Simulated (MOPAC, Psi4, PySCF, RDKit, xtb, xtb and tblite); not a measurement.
Two geometries of C5H12Se, SMILES CC(C)CC[SeH], singlet, relaxed at GFN2-xTB with one dihedral held; other torsions can differ between them too.

Structure A

```
18

C      1.7143     0.3994     1.1879
C      0.7795    -0.3393     0.2332
C      1.2180    -0.1155    -1.2111
C     -0.6636     0.1164     0.4695
C     -1.7127    -0.6575    -0.3102
Se    -1.7455    -2.5919     0.0917
H      1.6821     1.4705     0.9974
H      2.7386     0.0591     1.0563
H      1.4274     0.2256     2.2227
H      0.8379    -1.4124     0.4516
H      2.2661    -0.3806    -1.3287
H      1.0950     0.9293    -1.4908
H      0.6413    -0.7304    -1.8976
H     -0.7565     1.1714     0.1946
H     -0.8867     0.0337     1.5373
H     -2.7137    -0.2775    -0.0965
H     -1.5448    -0.6031    -1.3860
H     -1.9860    -2.4229     1.5083
```

Structure B

```
18

C      1.7024     0.3858     1.1878
C      0.7579    -0.3251     0.2208
C      1.2024    -0.0851    -1.2205
C     -0.6790     0.1583     0.4493
C     -1.6971    -0.6126    -0.3786
Se    -3.4701    -0.7353     0.4864
H      1.6848     1.4598     1.0145
H      2.7220     0.0336     1.0508
H      1.4112     0.1992     2.2189
H      0.7960    -1.4010     0.4256
H      2.2318    -0.4084    -1.3571
H      1.1422     0.9740    -1.4631
H      0.5786    -0.6356    -1.9204
H     -0.7497     1.2250     0.2264
H     -0.9112     0.0276     1.5100
H     -1.8459    -0.1868    -1.3706
H     -1.3986    -1.6582    -0.4873
H     -3.6959     0.6929     0.5368
```

Problem. Which is lower in energy at the level Psi4 with PBE0-D3(BJ)/def2-SVP // GFN2-xTB, and by how much?

Solution. A is lower, by 1.65 kcal/mol (dihedral C2–C4–C5–Se6: 60° in A, 150° in B).

E(B) − E(A) in kcal/mol at the other levels, on the same two geometries: GFN2-xTB (xtb and tblite) 0.95; PBE0/def2-SVP // GFN2-xTB (Psi4) 1.20; PBE/def2-SVP // GFN2-xTB (Psi4) 1.20; PBE-D3(BJ)/def2-SVP // GFN2-xTB (Psi4) 1.64; UFF // GFN2-xTB (RDKit) 0.25; PM3, restricted, heats of formation // GFN2-xTB (MOPAC) 1.13; PM7, restricted, heats of formation // GFN2-xTB (MOPAC) 0.29; GFN1-xTB // GFN2-xTB (xtb) 1.06; restricted B3LYP/6-31G*, spherical d, density fitting // GFN2-xTB (PySCF) 0.39; restricted Hartree-Fock/6-31G*, spherical d, density fitting // GFN2-xTB (PySCF) 0.08; restricted LDA (SVWN5)/6-31G*, spherical d, density fitting // GFN2-xTB (PySCF) 1.57; restricted B3LYP/3-21G, density fitting // GFN2-xTB (PySCF) 0.78.
